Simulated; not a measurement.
The californium ion Cf18+, 80 electrons, occupied as [Hg]. Calculated with a radial shooting solver on a logarithmic mesh with Libxc functionals: non-relativistic Kohn-Sham, TPSS, spin-polarised, spherical densities, point nucleus; meta-GGA in the generalised Kohn-Sham scheme; relativity is left out, which matters for an element this heavy.

Normalised radial functions P(r) = r R(r), r in bohr:

r,5p,5d,6s
0.001198,0.0034,0.0000,0.0546
0.001585,0.0059,0.0001,0.0694
0.002097,0.0101,0.0001,0.0871
0.002775,0.0170,0.0003,0.1073
0.003672,0.0285,0.0007,0.1287
0.004897,0.0477,0.0016,0.1495
0.006479,0.0771,0.0036,0.1635
0.008573,0.1213,0.0078,0.1642
0.01134,0.1840,0.0166,0.1419
0.01501,0.2654,0.0341,0.0864
0.02002,0.3587,0.0688,-0.0099
0.02649,0.4311,0.1294,-0.1301
0.03505,0.4340,0.2271,-0.2368
0.04637,0.3024,0.3629,-0.2612
0.06185,-0.0082,0.5122,-0.1312
0.08183,-0.3974,0.5833,0.1310
0.1083,-0.6204,0.4540,0.3548
0.1433,-0.3814,0.0440,0.2813
0.1895,0.3042,-0.5160,-0.1412
0.2528,0.8659,-0.8212,-0.5072
0.3345,0.5498,-0.4482,-0.2478
0.4426,-0.5316,0.4757,0.4612
0.5856,-1.4030,1.2732,0.6880
0.7748,-1.3287,1.3350,-0.0722
1.033,-0.6596,0.7873,-1.0201
1.367,-0.1762,0.2670,-1.0611
1.809,-0.0220,0.0461,-0.4861
2.394,-0.0010,0.0033,-0.0974
3.167,0.0000,0.0001,-0.0071

5p: eigenvalue -592.89 eV, 3 radial nodes at r = 0.0615, 0.169, 0.390 bohr, <r> = 0.681 bohr, 90 % of the charge inside 0.957 bohr. 5d: eigenvalue -484.97 eV, 2 radial nodes at r = 0.147, 0.387 bohr, <r> = 0.723 bohr, 90 % of the charge inside 1.03 bohr. 6s: eigenvalue -325.37 eV, 5 radial nodes at r = 0.0195, 0.0719, 0.175, 0.371, 0.760 bohr, <r> = 1.20 bohr, 90 % of the charge inside 1.65 bohr.

Timing: the calculation behind this took 0.2 s on one thread (processor not recorded).
